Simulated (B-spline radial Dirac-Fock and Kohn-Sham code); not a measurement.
Scattering functions of V³⁺

System: V³⁺, configuration [Ar] 3d2.

Model: relativistic Hartree-Fock (Dirac-Fock) wave functions, averaged over the configuration. Program: an atomic code on a B-spline grid. f₀ is the Fourier transform of the spherical electron density, S the Waller-Hartree incoherent function, and s = sin θ/λ. The electron scattering factor follows from the Mott-Bethe formula f_e = 0.023934 Å⁻¹·(Z − f₀)/s².

| s (Å⁻¹) | f₀ | S | f_e (Å) | tabulated f₀ |
| --- | --- | --- | --- | --- |
| 0 | 20.000 | 0.000 | – | 20.000 |
| 0.04 | 19.846 | 0.171 | 47.173 | 19.846 |
| 0.05 | 19.761 | 0.265 | 31.007 | 19.761 |
| 0.06 | 19.658 | 0.379 | 22.220 | 19.657 |
| 0.07 | 19.537 | 0.510 | 16.914 | 19.536 |
| 0.09 | 19.246 | 0.823 | 11.091 | 19.244 |
| 0.11 | 18.895 | 1.192 | 8.120 | 18.892 |
| 0.13 | 18.490 | 1.607 | 6.387 | 18.485 |
| 0.16 | 17.800 | 2.291 | 4.862 | 17.792 |
| 0.19 | 17.035 | 3.016 | 3.955 | 17.025 |
| 0.24 | 15.667 | 4.243 | 3.047 | 15.652 |
| 0.29 | 14.281 | 5.420 | 2.481 | 14.262 |
| 0.36 | 12.466 | 6.914 | 1.945 | 12.443 |
| 0.43 | 10.916 | 8.210 | 1.564 | 10.889 |
| 0.53 | 9.231 | 9.742 | 1.173 | 9.200 |
| 0.65 | 7.905 | 11.155 | 0.855 | 7.879 |
| 0.8 | 6.896 | 12.444 | 0.602 | 6.879 |
| 0.97 | 6.104 | 13.547 | 0.430 | 6.077 |
| 1.19 | 5.188 | 14.709 | 0.301 | 5.146 |
| 1.46 | 4.112 | 15.859 | 0.212 | 4.088 |
| 1.78 | 3.053 | 16.859 | 0.151 | 3.051 |
| 2.18 | 2.173 | 17.672 | 0.105 | 2.162 |
| 2.66 | 1.616 | 18.264 | 0.072 | 1.597 |

Tabulated f₀: the analytical fit of Waasmaier and Kirfel, Acta Cryst. A51, 416 (1995). These are calculations too.

f₀ starts at the number of electrons, 20, and has fallen to half at s ≈ 0.48 Å⁻¹. The sum of ⟨r²⟩ over the electrons is 13.12 bohr². For an ion f_e diverges as s goes to zero, because of the net charge.
